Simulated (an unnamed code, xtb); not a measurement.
One start, two levels: CH7ClSi2 (intended: SMILES C[SiH2][SiH2]Cl), H9 moved onto Si3.

```xyz
11

C      0.5885    -1.2178     1.0816
Si    -0.9456    -0.3079     0.5328
Si    -0.3530     1.4647    -0.6882
Cl     0.7423     0.8227    -2.3527
H      1.2217    -0.5402     1.6903
H      0.2977    -2.0988     1.6895
H      1.1570    -1.5541     0.1904
H     -1.7818    -1.2038    -0.2797
H      0.1552     0.0956    -0.8559
H      0.4768     2.3626     0.1284
H     -1.5588     2.1768    -1.1362
```
Charge 0, spin multiplicity 1.

With GFN2-xTB as run in xtb 6.7.1 the first stationary point (minimum of the loosely bound pieces) lies 275.9 kJ/mol below the start; it ends as a complex of CH4Si + ClH3Si (closest contact H5···H10 2.9 Å), SMILES C[SiH].[SiH3]Cl; point group Cs.

Problem. What does B3LYP (VWN5)/def2-TZVP, restricted as run in the unnamed code give from the same start?

Solution. A different structure: the first stationary point (minimum) lies 334.9 kJ/mol below the start; the intended bonds are there; point group C1.
Bonds (Å): C1–Si2 1.882, C1–H5 1.092, C1–H6 1.092, C1–H7 1.092, Si2–Si3 2.353, Si2–H8 1.488, Si2–H9 1.485, Si3–Cl4 2.087, Si3–H10 1.483, Si3–H11 1.482; angles (°): Si2–C1–H5 110.8, Si2–C1–H6 111.1, Si2–C1–H7 110.5, H5–C1–H6 108.1, H5–C1–H7 108.1, H6–C1–H7 108.1, C1–Si2–Si3 112.0, C1–Si2–H8 110.6, C1–Si2–H9 110.7, Si3–Si2–H8 107.4, Si3–Si2–H9 108.1, H8–Si2–H9 107.8, Si2–Si3–Cl4 109.5, Si2–Si3–H10 112.3 (the first ones only). GFN2-xTB: Distances between the pieces and their soft modes are only loosely converged. Bonds are judged by distance (1.2 times the sum of covalent radii, 1.32 for bridging hydrogen, 1.5 where pieces are held stiffly; atoms across a flat four-ring of two O, N, S or halogen bridges, and doubly bridged s-block atoms, are not joined).
